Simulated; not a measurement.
Reactions of C3H9NSi (`CC1N[SiH]1C`).

Computed with an electronic-structure code on PBE0-D4/def2-TZVP structures; ΔE is electronic, products minus reactants. CCSD(T)/CBS adds triple-zeta CCSD(T) − MP2 to the extrapolated MP2 energy (def2 sets, frozen cores). This one scheme is used for every species, atoms too. Double bonds are as drawn, so ΔE can hold a change between cis and trans. Functionals use def2-TZVPP. B3LYP here is the variant with VWN-RPA as its local correlation; programs differ in this. Open shells (•) are unrestricted, without spin–orbit coupling. Spin–orbit coupling would lower the free atoms: a little for C, Si. Elements past krypton have def2 core potentials. Bonds to Ga, In are less sure, by a few kJ/mol each and by 10 to 20 or more in all where they break to atoms, as the def2 sets lack core-valence functions. Scalar relativity is left out up to krypton. One conformer a species, not always the lowest.

```csv
reaction,PBE-D4 (kcal/mol),ωB97X-V (kcal/mol),B3LYP-D4 (kcal/mol),MP2/CBS(def2) (kcal/mol),CCSD(T)/CBS(def2) (kcal/mol)
`C[C@H]1N[Si@H]1C` + H₂ → `C[SiH]1CN1` + CH₄,-12.7,-13.8,-13.9,-12.2,-13.2
`C[C@H]1N[Si@H]1C` + `[GaH3]` → `C[Si@H]1N[C@@H]1[GaH2]` + CH₄,-10.6,-8.5,-10.0,-12.7,-11.6
`C[C@H]1N[Si@H]1C` + `[NH2][Ga]([NH2])[OH]` → `C[O][Ga]([NH2])[NH2]` + `CC1N[SiH2]1`,25.5,25.0,24.5,28.6,26.7
`C[C@H]1N[Si@H]1C` → `C/C(N)=C\[SiH3]`,0.4,1.0,-2.6,2.5,0.6
`C[C@H]1N[Si@H]1C` → `[CH2]` (triplet) + `CC1N[SiH2]1`,117.3,118.1,114.0,119.4,115.8
`C[C@H]1N[Si@H]1C` + `CNC=N` → `C/N=C/NC` + `C[SiH]1CN1`,6.5,6.3,6.2,7.4,7.2
`C[C@H]1N[Si@H]1C` → 3 C• + 9 H• + N• + Si•,1271.2,1253.3,1250.1,1259.7,1247.3
`C[C@H]1N[Si@H]1C` + `[NH2][InH2]` → `CC1N[SiH2]1` + `C[NH][InH2]`,20.9,21.5,21.0,22.9,21.8
`C[C@H]1N[Si@H]1C` + H₂ → `CC1N[SiH2]1` + CH₄,-4.0,-4.9,-5.1,-3.2,-4.4
`C[C@H]1N[Si@H]1C` → `[CH2]` (triplet) + `C[SiH]1CN1`,108.6,109.2,105.2,110.4,107.0
```

Largest T1 diagnostic: 0.016, for `C[NH][InH2]`.

Wall times of runs on species here (2 to 14 atoms): PBE-D4/def2-TZVPP single point (15 runs), 0.1 to 16 s each on 2 to 4 threads, plus one NVIDIA H100 GPU for one of the runs; PBE0-D4/def2-TZVP vibrational analysis (13 runs), 0.15 s to 8.5 min each on 2 to 4 threads. They ran on various AMD EPYC, Arm Neoverse and Intel Xeon processors (where recorded). Some hosts and some GPUs were shared, and the program was a development build.
